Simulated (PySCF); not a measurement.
From one molecule to another.

First species: C₂H₂ClF₃.
SMILES: `C(F)(Cl)(F)CF`

Second species: C₈H₆O₂P₂.
InChI=1S/C8H6O2P2/c1-3-7-6(8(9)10-2)4-11-5-12-7/h1,4-5H,2H3

Levels: PBE0/pcSseg-1 for dipole moment, HOMO energy, LUMO energy and HOMO–LUMO gap; GFN2-xTB for rotational constant A and rotational constant C. Geometries: GFN2-xTB. Each species is one conformer at its optimised geometry, gas phase, non-relativistic unless stated. Electronic properties by PySCF.

The conformers computed, where there is a choice (atom-mapped SMILES and torsion angles):
- `[F:1][CH2:2][C:3]([F:4])([F:5])[Cl:6]`: F1–C2–C3–F4 -60°
- `[CH:1]#[C:2][c:3]1[p:4][cH:5][p:6][cH:7][c:8]1[C:9](=[O:10])[O:11][CH3:12]`: C7–C8–C9–O10 -53°, C8–C9–O11–C12 179°

Task: Which of the two has the higher rotational constant C, and by how much?

Result: The first: 1.845 GHz against 0.407 GHz, a difference of 1.438 GHz.

Task: Which has the higher dipole moment?

Result: The second: 2.07 D against 1.99 D, a difference of 0.08 D.

Task: Which has the higher rotational constant A?

Result: The first: 4.571 GHz against 1.170 GHz, a difference of 3.401 GHz.

Task: Which has the higher HOMO energy?

Result: The second: -7.13 eV against -9.81 eV, a difference of 2.68 eV.

Task: Which has the higher LUMO energy?

Result: The first: 0.07 eV against -2.68 eV, a difference of 2.75 eV.

Task: Which of the two has the higher HOMO–LUMO gap, and by how much?

Result: The first: 9.88 eV against 4.45 eV, a difference of 5.43 eV.

On the first: The dipole matches unit charges of opposite sign 0.41 Å apart (1 e·Å = 4.8032 D). A dipole of 1.99 D is allowed in Cs, and pure rotational transitions are dipole-allowed.

On the second: The dipole equals about 6.9 × 10⁻³⁰ C·m (1 D = 3.33564 × 10⁻³⁰ C·m). A dipole of 2.07 D is allowed in C1, and pure rotational transitions are dipole-allowed.

Run times: of two timed runs behind this (PBE0/pcSseg-1 NMR shielding; inputs of 8 to 18 atoms), the shorter took 9.3 s of wall time and the longer 2.9 min, on one thread (processor not recorded).
